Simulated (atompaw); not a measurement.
# Building the PAW (atompaw) potential for Ca (Z = 20) (LDA (PW92), scalar-relativistic).

The input file (atompaw 4.2.0.5):

```
Ca 20
LDA-PW scalarrelativistic loggrid 1500 logderivrange -5 5 251
4 4 3 0 0 0
4 1 0
3 2 0
0 0 0
c
c
v
v
c
v
v
v
2
2.65 2.40 2.10 1.45
n
n
y
2.1
n
custom rrkj gramschmidtortho sinc
3 0 troulliermartins
2.00
2.65
2.05
2.65
1.95
2.65
PWSCFOUT
UPFDX 0.0125d0 UPFXMIN -7.d0 UPFZMESH 20.d0
END
```

Command:

```bash
atompaw < Ca.input > Ca.log
```

The program printed (summary file):

```
Completed calculations for Ca (AE)

 Exchange-correlation type: LDA, Perdew-Wang correlation

 Radial integration grid is logarithmic
 r0 =   4.0659520E-04 h =   8.1319041E-03   n =      1500 rmax =   8.0000000E+01

 Scalar relativistic calculation

 AEatom converged in  38 iterations
   nz     =  20.00
   delta  =       2.981718714981E-17

 All Electron Orbital energies:
  n  l      occupancy      energy
  1  0      2.0000000E+00 -2.8943778E+02
  2  0      2.0000000E+00 -3.0363491E+01
  3  0      2.0000000E+00 -3.4421192E+00
  4  0      2.0000000E+00 -2.8401989E-01
  2  1      6.0000000E+00 -2.4591190E+01
  3  1      6.0000000E+00 -2.0568954E+00
  4  1      0.0000000E+00 -1.0576806E-01
  3  2      0.0000000E+00 -1.5678841E-01

 Total energy
   Total                    :    -1357.38296561212883

 ---
 Completed calculations for Ca (SC)

 Exchange-correlation type: LDA, Perdew-Wang correlation

 Radial integration grid is logarithmic
 r0 =   4.0659520E-04 h =   8.1319041E-03   n =      1500 rmax =   8.0000000E+01

 Scalar relativistic calculation

 SCatom converged in   2 iterations
   nz     =  20.00
   delta  =       4.228807098947E-17

 Valence Electron Orbital energies:
  n  l      occupancy      energy
   3  0      2.0000000E+00 -3.4421192E+00
   4  0      2.0000000E+00 -2.8401989E-01
   3  1      6.0000000E+00 -2.0568954E+00
   4  1      0.0000000E+00 -1.0576806E-01
   3  2      0.0000000E+00 -1.5678841E-01

 Total energy
   Total                    :    -1357.38296561308084
   Valence                  :     -130.02744325805594

 PAW parameters:
       lmax =            2
         rc =    2.6501348010912622
        irc =         1081
   rc_shape =    2.4037065260722219
    rc_vloc =    2.1104009691477348
    rc_core =    1.4516821296789630
   Vloc: Norm-conserving Troullier-Martins with l= 3;e=   0.0000E+00
   Projector type: RRKJ pseudization + Gram-Schmidt ortho.
   Sinc^2 compensation charge shape zeroed at   2.4037E+00

 Number of basis functions     6
 No.   n  nodes  l      Energy         Cp coeff         Occ
  1    3    2    0   -0.3442119E+01  0.1000000E+01  0.2000000E+01
  2    4    3    0   -0.2840199E+00  0.9480447E+00  0.2000000E+01
  3    3    1    1   -0.2056895E+01  0.1000000E+01  0.6000000E+01
  4    4    2    1   -0.1057681E+00 -0.4231515E+00  0.0000000E+00
  5    3    0    2   -0.1567884E+00  0.1000000E+01  0.0000000E+00
  6  999    1    2    0.2100000E+01  0.7293671E+00  0.0000000E+00

 Eigenvalues of overlap operator (in the basis of projectors):
    1        4.36098356E-01
    2        8.85979475E-01
    3        1.18814294E+00
    4        1.22659784E+02
    5        1.23627307E+02
    6        3.52587595E+06

 Orbital leakage outside PAW augmentation regions
   orb  is_core?  %out_of_sphere
   1 0    T           0.00
   2 0    T           0.00
   3 0    F           0.56
   4 0    F          82.95
   2 1    T           0.00
   3 1    F           1.89
   4 1    F          94.15
   3 2    F          31.70

 Summary of PAW energies
   Total valence energy     :   -130.02744058076939
   Smooth energy            :     -2.09638409209609
   One center               :   -127.93105648867331
   Smooth kinetic           :     17.45955876959276
   Vloc energy              :    -14.05807890810285
   Smooth exch-corr         :     -7.72955673333715
   One-center xc            :    -60.87614331813455
```

The run took about 9.9 s on one core of a shared server CPU.
